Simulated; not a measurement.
Tuning the range parameter of LC-ωPBE so that −HOMO meets the ionisation energy; basis def2-SVP. System: W(C6H5CF3)(CO)3 (C10H5F3O3W). The state is a singlet with charge 0. Geometry: PBE-D4/def2-SVP. The ionised state is a doublet.

Geometry of the singlet:

Cartesian coordinates in Å:
```
W 0.316 -0.759 -0.561
C -0.725 0.974 0.649
C -2.179 1.374 0.668
F -2.966 0.365 1.105
F -2.607 1.746 -0.560
F -2.382 2.429 1.499
C 0.180 1.560 -0.296
C 1.574 1.252 -0.260
C 2.045 0.269 0.664
C 1.164 -0.313 1.630
C -0.225 0.005 1.584
H -0.210 2.265 -1.042
H 2.260 1.711 -0.983
H 3.105 -0.020 0.654
H 1.538 -1.051 2.352
H -0.926 -0.480 2.277
C 1.603 -2.091 -1.305
O 2.389 -2.851 -1.717
C -0.409 -0.575 -2.409
O -0.842 -0.413 -3.481
C -0.966 -2.269 -0.326
O -1.735 -3.127 -0.140
```

In the def2 sets W takes a core potential; there is no spin–orbit coupling.

```csv
ω (1/bohr),HOMO (eV),LUMO (eV),vertical IE (eV),HOMO + IE (eV)
0.1,-6.89,-1.46,7.89,1.00
0.15,-7.37,-1.01,7.86,0.49
0.2,-7.70,-0.70,7.80,0.11
```

**Question.** Estimate the row for 0.3 bohr⁻¹.

**Answer.** 
```csv
ω (1/bohr),HOMO (eV),LUMO (eV),vertical IE (eV),HOMO + IE (eV)
0.3,-8.12,-0.33,7.71,-0.41
```

**Question.** Where does the tuning condition hold?

**Answer.** Near ω = 0.22 bohr⁻¹, by linear interpolation.

Run times: 8 timed runs behind this (inputs of 22 atoms) took 2.9 to 17 s of wall time each (median 7.5 s), on one NVIDIA H100 GPU, with 2 threads of AMD EPYC 7R13. Launch command: `dft run in.yaml --threads 2 --pin off --events-out ev --progress --plain --max-ram 22528MiB --backend cuda --devices 0, --max-vram 18GiB`. The hosts and some GPUs were shared, so the times are rough. The program was a development build.
